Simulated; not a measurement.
[Cu(CN)4]- (CuC₄N₄⁻). Total charge -1; singlet. Geometry r2SCAN-D4/def2-SVPD, basis def2-TZVPD.

| atom | x (Å) | y (Å) | z (Å) |
| --- | --- | --- | --- |
| Cu1 | -0.0001 | 0.0002 | 0.0001 |
| C2 | 0.7584 | 1.5253 | -0.7946 |
| N3 | 1.2304 | 2.4713 | -1.2883 |
| C4 | 0.7736 | -1.0779 | -1.3309 |
| N5 | 1.2524 | -1.7486 | -2.1571 |
| C6 | -0.7571 | -1.5253 | 0.7954 |
| N7 | -1.2257 | -2.4725 | 1.2902 |
| C8 | -0.7750 | 1.0785 | 1.3304 |
| N9 | -1.2569 | 1.7489 | 2.1549 |

```json
{"run": "A", "HOMO (eV)": "-4.40", "LUMO (eV)": "-0.97"}
{"run": "B", "HOMO (eV)": "-4.28", "LUMO (eV)": "-0.91"}
{"run": "C", "HOMO (eV)": "-4.72", "LUMO (eV)": "-1.08"}
{"run": "D", "HOMO (eV)": "-5.80", "LUMO (eV)": "-0.21"}
{"run": "E", "HOMO (eV)": "-5.39", "LUMO (eV)": "-0.58"}
```

HSE06 is defined as in plane-wave codes, on full-range PBE exchange.

**Question.** The runs used BLYP, HSE06, PBE, PBE0, r2SCAN. Estimate which is which.

**Answer.** A PBE (0 % exact exchange); B BLYP (0 % exact exchange); C r2SCAN (0 % exact exchange); D PBE0 (25 % exact exchange); E HSE06 (range-separated). Exact exchange lowers occupied and raises empty levels; among semilocal functionals meta-GGAs tend to open the gap a little, and such runs are hard to tell apart. The gap grows from 3.36 eV (BLYP) to 5.59 eV (PBE0).

Time and hardware: 5 timed runs behind this (inputs of 9 atoms) took 3.1 to 9 s of wall time each (median 4.8 s), on 4 threads of Intel Xeon 6975P-C. For example: r2SCAN-D4/def2-TZVPD single point, 4.8 s. Launch command: `dft run in.yaml --threads 4 --pin off --events-out ev --progress --plain --max-ram 4787MiB`. The hosts were shared, so the times are rough. The program was a development build.
